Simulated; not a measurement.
Species: the neptunium ion Np+. Configuration: [Rn] 5f4 6d1.25 7s0.75 (fractional occupations, a model configuration).

All-electron calculation, Dirac Kohn-Sham, BLYP, spin-unpolarised, spherical densities, point nucleus; open shells fill j = l - 1/2 first. Program: a radial shooting solver on a logarithmic mesh with Libxc functionals.

Energy parts (Ry):
total: -57761.1538
kinetic: 71334.1895
electron-nucleus: -149576.0742
Hartree: 21459.9571
exchange-correlation: -979.2262

Orbitals (lengths in bohr, moments of r in powers of bohr):
1s1/2: occ. 2; eigenvalue (Ry) -8742.942; <r^2> 0.0002533
2s1/2: occ. 2; eigenvalue (Ry) -1639.823; <r^2> 0.003728
2p1/2: occ. 2; eigenvalue (Ry) -1581.351; <r^2> 0.002564
2p3/2: occ. 4; eigenvalue (Ry) -1284.185; <r^2> 0.003729
3s1/2: occ. 2; eigenvalue (Ry) -415.6957; <r^2> 0.02413
3p1/2: occ. 2; eigenvalue (Ry) -389.2130; <r^2> 0.02166
3p3/2: occ. 4; eigenvalue (Ry) -320.5432; <r^2> 0.02778
3d3/2: occ. 4; eigenvalue (Ry) -278.9652; <r^2> 0.02081
3d5/2: occ. 6; eigenvalue (Ry) -265.1265; <r^2> 0.02244
4s1/2: occ. 2; eigenvalue (Ry) -106.9167; <r^2> 0.1117
4p1/2: occ. 2; eigenvalue (Ry) -94.96673; <r^2> 0.1113
4p3/2: occ. 4; eigenvalue (Ry) -76.96397; <r^2> 0.1387
4d3/2: occ. 4; eigenvalue (Ry) -58.04189; <r^2> 0.1377
4d5/2: occ. 6; eigenvalue (Ry) -54.74494; <r^2> 0.1463
4f5/2: occ. 6; eigenvalue (Ry) -29.86310; <r^2> 0.1392
4f7/2: occ. 8; eigenvalue (Ry) -28.99593; <r^2> 0.1434
5s1/2: occ. 2; eigenvalue (Ry) -24.21175; <r^2> 0.4771
5p1/2: occ. 2; eigenvalue (Ry) -19.54004; <r^2> 0.5177
5p3/2: occ. 4; eigenvalue (Ry) -15.21837; <r^2> 0.6454
5d3/2: occ. 4; eigenvalue (Ry) -8.40315; <r^2> 0.8149
5d5/2: occ. 6; eigenvalue (Ry) -7.76125; <r^2> 0.8698
6s1/2: occ. 2; eigenvalue (Ry) -4.04148; <r^2> 2.320
6p1/2: occ. 2; eigenvalue (Ry) -2.68816; <r^2> 2.925
6p3/2: occ. 4; eigenvalue (Ry) -1.98643; <r^2> 3.889
5f5/2: occ. 4; eigenvalue (Ry) -0.72698; <r^2> 2.437
7s1/2: occ. 0.75; eigenvalue (Ry) -0.67718; <r^2> 15.67
5f7/2: occ. 0; eigenvalue (Ry) -0.65688; <r^2> 2.627
6d3/2: occ. 1.25; eigenvalue (Ry) -0.57495; <r^2> 9.825
6d5/2: occ. 0; eigenvalue (Ry) -0.53213; <r^2> 10.91
7p1/2: occ. 0; eigenvalue (Ry) -0.43777; <r^2> 23.86
7p3/2: occ. 0; eigenvalue (Ry) -0.36834; <r^2> 30.68

The highest occupied level is 6d3/2 at -7.823 eV. The configuration is held as typed, so some empty levels lie below it. Summed over all electrons, <r^2> = 77.74 bohr^2, which gives a Langevin (diamagnetic) susceptibility term of -61.6 x 10^-6 cm^3/mol.

Timing: the calculation behind this took 0.34 s of wall time on one thread (processor not recorded).
